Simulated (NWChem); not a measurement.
System meant: C$_{5}$H$_{4}$O; SMILES C#CC1=CCO1

The following NWChem deck was run.

```
start job
memory heap 200 mb stack 900 mb global 1100 mb
geometry units angstroms noautosym nocenter noautoz
  C     -0.062057     2.672434     0.000000
  C      0.013730     1.461804     0.000000
  C      0.109206     0.049366     0.000000
  C      1.066869    -0.902868     0.000000
  C     -0.061143    -1.890523     0.000000
  O     -0.993498    -0.778219     0.000000
  H     -0.129897     3.745173     0.000000
  H      2.151970    -0.935123     0.000000
  H     -0.192119    -2.507166    -0.904003
  H     -0.192119    -2.507166     0.904003
end
basis spherical
  C library 6-31g*
  O library 6-31g*
  H library 6-31g*
end
dft
  xc m06-2x
  iterations 150
end
property
  shielding 9 1 2 3 4 5 6 7 8 9
end
task dft property
```

End of the output:

```
 Vector   24  Occ=0.000000D+00  E= 1.620507D-01
              MO Center= -1.3D-01,  3.7D+00,  5.7D-10, r^2= 3.4D+00
   Bfn.  Coefficient  Atom+Function         Bfn.  Coefficient  Atom+Function
  ----- ------------  ---------------      ----- ------------  ---------------
    86     -2.507247   7 H  s                 8      2.386683   1 C  py
    22      2.224943   2 C  py               34      1.357839   3 C  s
    20      1.141682   2 C  s                36      0.915318   3 C  py
     6     -0.649283   1 C  s                62      0.332435   5 C  s
     2      0.219458   1 C  s                 4      0.215889   1 C  py

 center of mass
 --------------
 x =  -0.03402754 y =   0.04754605 z =   0.00000000

 moments of inertia (a.u.)
 ------------------
         724.985010649559           3.574707157988           0.000000000000
           3.574707157988         128.781326025416           0.000000000000
           0.000000000000           0.000000000000         842.001591262925

     Multipole analysis of the density
     ---------------------------------

     L   x y z        total         alpha         beta         nuclear
     -   - - -        -----         -----         ----         -------
     0   0 0 0     -0.000000    -21.000000    -21.000000     42.000000

     1   1 0 0      0.550232      0.190569      0.190569      0.169095
     1   0 1 0     -0.092802      0.037461      0.037461     -0.167725
     1   0 0 1     -0.000000     -0.000000     -0.000000      0.000000

     2   2 0 0    -26.304400    -48.086948    -48.086948     69.869496
     2   1 1 0     -1.116938      1.724173      1.724173     -4.565285
     2   1 0 1      0.000000      0.000000      0.000000      0.000000
     2   0 2 0    -16.768257   -212.542398   -212.542398    408.316538
     2   0 1 1      0.000000      0.000000      0.000000      0.000000
     2   0 0 2    -26.258077    -16.047389    -16.047389      5.836701

          -----------------------------------------
          Chemical Shielding Tensors (GIAO, in ppm)
          -----------------------------------------

 ------------------------------------------------------------------------
  xm06: d2 not coded                    0
 ------------------------------------------------------------------------
 ------------------------------------------------------------------------
  current input line :
    27: task dft property
 ------------------------------------------------------------------------
 ------------------------------------------------------------------------
 This error has not yet been assigned to a category
 ------------------------------------------------------------------------
 For more information see the NWChem manual at https://nwchemgit.github.io

0: xm06: d2 not coded:Received an Error in Communication
```

What is wrong, and how is it mended?

The run crashed. Cause: this functional's second derivatives, which shieldings need, aren't coded here; the fix takes a hybrid GGA instead. This input runs:
```
start job
memory heap 200 mb stack 900 mb global 1100 mb
geometry units angstroms noautosym nocenter noautoz
  C     -0.062057     2.672434     0.000000
  C      0.013730     1.461804     0.000000
  C      0.109206     0.049366     0.000000
  C      1.066869    -0.902868     0.000000
  C     -0.061143    -1.890523     0.000000
  O     -0.993498    -0.778219     0.000000
  H     -0.129897     3.745173     0.000000
  H      2.151970    -0.935123     0.000000
  H     -0.192119    -2.507166    -0.904003
  H     -0.192119    -2.507166     0.904003
end
basis spherical
  C library 6-31g*
  O library 6-31g*
  H library 6-31g*
end
dft
  xc pbe0
  iterations 150
end
property
  shielding 9 1 2 3 4 5 6 7 8 9
end
task dft property
```
It converges to -267.69535 Ha (PBE0/6-31G* (spherical d), GIAO).
